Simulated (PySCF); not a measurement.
## Levels of Cm⁹¹⁺ from EOM-EA-GCCSD

Reference: closed-shell Cm⁹²⁺, [He] 2s2; one electron is added. Calculated with PySCF 2.14, two-component X2C-1e with screened spin-orbit coupling, an uncontracted even-tempered set (16 s from 24 bohr⁻², ratio 2.6; 14 p from 31 bohr⁻², ratio 2.6; 7 d from 32 bohr⁻², ratio 2.8; 4 f from 600 bohr⁻², ratio 2.8); frozen nothing; the 26 highest virtual spinors dropped; of the others 56 kept and the rest restored at second order. No Breit or QED terms. Binding energies in eV.

| level | Koopmans | second order | EOM-CCSD |
| --- | --- | --- | --- |
| 2p1/2 | 35253.2 | 35251.4 | 35246.7 |
| 2p3/2 | 30180.9 | 30182.4 | 30182.3 |

For comparison, the ionisation energy of Cm⁹¹⁺ is 35200 ± 300 eV (theoretical estimate listed by NIST; NIST Atomic Spectra Database, ionization energies).

Only part of the computed levels is shown.
